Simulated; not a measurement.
A set of 12 reactions (redistribution), with CCSD(T)/CBS values in kJ/mol:

```
                                                                                                       reaction     ΔE
                                               `CBN[SiH3]` + `B[NH][AlH][Cl]` → `BNBN[SiH3]` + `[CH3][AlH][Cl]`    3.5
`[OH][GeH]([OH])[O][SiH3]` + `[F][Hf]([Cl])([Cl])[Cl]` → `[OH][GeH]([OH])[F]` + `[SiH3][O][Hf]([Cl])([Cl])[Cl]`   -7.9
                             `[SiH3]C1=CC1` + `C[SiH](S)[SiH2][AlH2]` → `S[SiH2]C1=CC1` + `C[SiH2][SiH2][AlH2]`   46.5
                                           `NB(S)S` + `[CH3][SnH]([F])[SH]` → `SB(S)S` + `[CH3][SnH]([NH2])[F]`   99.6
                                    `C[CH2][Al]([SH])[O]C` + `[NH2][GeH]` → `C[O][AlH][SH]` + `C[CH2][Ge][NH2]`    5.5
                                           `C[SiH2][AlH][SnH3]` + `CBCC` → `[CH3][AlH][SiH2]C` + `CC[BH][SnH3]`   64.0
                                              `C[SiH2]OP` + `C[CH2][Zn][CH3]` → `[CH3][Zn][PH2]` + `CCO[SiH2]C`  -17.3
                `C[Si](F)(F)[GeH3]` + `[OH][Ge]([F])([Cl])[Cl]` → `C[Si](F)(F)Cl` + `[OH][Ge]([F])([Cl])[GeH3]`  -79.1
                                                      `NB(S)O[SiH3]` + `CBC=[Se]` → `[SiH3]OBS` + `CB(N)C=[Se]`  -31.0
                                   `[CH3][Sn]([F])([F])[SH]` + `O[Si]Br` → `[CH3][Sn]([F])([F])[Br]` + `O[Si]S`   10.4
                  `F[SiH2][AlH][Cl]` + `[F][Al]([F])[S][AlH2]` → `F[SiH]([AlH2])[AlH][Cl]` + `[F][Al]([F])[SH]`  127.1
                                              `C=C[O][AlH][SnH3]` + `CB(C)S` → `[CH3][AlH][SnH3]` + `C=COB(C)S`   29.1
```

Gas-phase electronic energies from the program, PBE0-D4/def2-TZVP geometries. CCSD(T)/CBS adds triple-zeta CCSD(T) − MP2 to the extrapolated MP2 energy (def2 sets, frozen cores). This one scheme is used for every species. Functionals use def2-TZVPP. B3LYP here is the variant with VWN-RPA as its local correlation; programs differ in this. Elements past krypton have def2 core potentials. For Br, Ge, Hf, Se, Sn outer-core shells are correlated without core-valence functions, which leaves a few kJ/mol of doubt a bond. Scalar relativity is left out up to krypton. Each species was taken in one conformer, which may not be the lowest. Close contacts that the SMILES don't draw, and that count in the energies: H···Al 1.99 Å in `B[NH][AlH][Cl]`; Al···S 2.52 Å in `C[SiH](S)[SiH2][AlH2]`; Al···F 1.99 Å in `[F][Al]([F])[S][AlH2]`; Cl···Al 2.51 Å in `F[SiH]([AlH2])[AlH][Cl]`.

Give the mean, mean absolute and largest difference (level minus CCSD(T)/CBS, kJ/mol) for: PBE-D4, B3LYP-D4, ωB97M-V, PBE, r2SCAN, PBE0, SCS-MP2/def2-TZVPP, CCSD/def2-TZVPP, HF/def2-QZVPP, MP2/def2-QZVPP, SCS-MP2/def2-QZVPP, HF/CBS(def2), MP2/CBS(def2), CCSD/CBS(def2). (Estimate.)

Computed: 
| level | mean | mean absolute | largest |
| --- | --- | --- | --- |
| PBE-D4 | -0.4 | 6.6 | -27.1 |
| B3LYP-D4 | -0.2 | 3.3 | -9.1 |
| ωB97M-V | 1.4 | 2.9 | 6.6 |
| PBE | -0.6 | 5.9 | -24.0 |
| r2SCAN | 2.3 | 4.2 | 10.2 |
| PBE0 | 0.3 | 5.3 | -13.7 |
| SCS-MP2/def2-TZVPP | 0.3 | 3.7 | 9.1 |
| CCSD/def2-TZVPP | -0.4 | 2.1 | -5.7 |
| HF/def2-QZVPP | 0.2 | 9.3 | -28.4 |
| MP2/def2-QZVPP | 1.0 | 3.2 | 8.8 |
| SCS-MP2/def2-QZVPP | 0.5 | 3.3 | 10.7 |
| HF/CBS(def2) | 0.2 | 9.3 | -28.5 |
| MP2/CBS(def2) | 1.1 | 3.2 | 9.4 |
| CCSD/CBS(def2) | 0.0 | 1.5 | -5.3 |

The largest T1 diagnostic in the set is 0.018, for `CBC=[Se]` (customary mark 0.02).

CCSD(T)/CBS is a level of theory with its own doubt, and the functionals carry their triple-zeta basis error, so these figures describe this set and don't rank the functionals.

Wall-clock times of runs on species here (4 to 15 atoms): PBE-D4/def2-TZVPP single point (48 runs), 0.9 to 8.5 s each on 2 to 4 threads, plus one NVIDIA H100 GPU for 4 of the runs; B3LYP-D4/def2-TZVPP single point (48 runs), 1.4 to 16 s each on 2 to 4 threads, plus one NVIDIA H100 GPU for 4 of the runs; wB97M-V/def2-TZVPP single point (48 runs), 3.3 s to 2.9 min each on 2 to 4 threads, plus one NVIDIA H100 GPU for 4 of the runs; MP2/def2-QZVPP single point (43 runs), 2.4 to 44 s each on 2 to 4 threads, plus one NVIDIA H100 GPU for 8 of the runs; CCSD(T)/def2-QZVPP single point (3 runs), 15 s to 9 min each on 2 threads, plus one NVIDIA H100 GPU for one of the runs; PBE0-D4/def2-TZVP vibrational analysis (35 runs), 20 s to 4.5 min each on 2 to 4 threads, plus one NVIDIA H100 GPU for 4 of the runs. They ran on various AMD EPYC, Arm Neoverse and Intel Xeon processors (where recorded). Some hosts and some GPUs were shared, so the times are rough. The program was a development build.
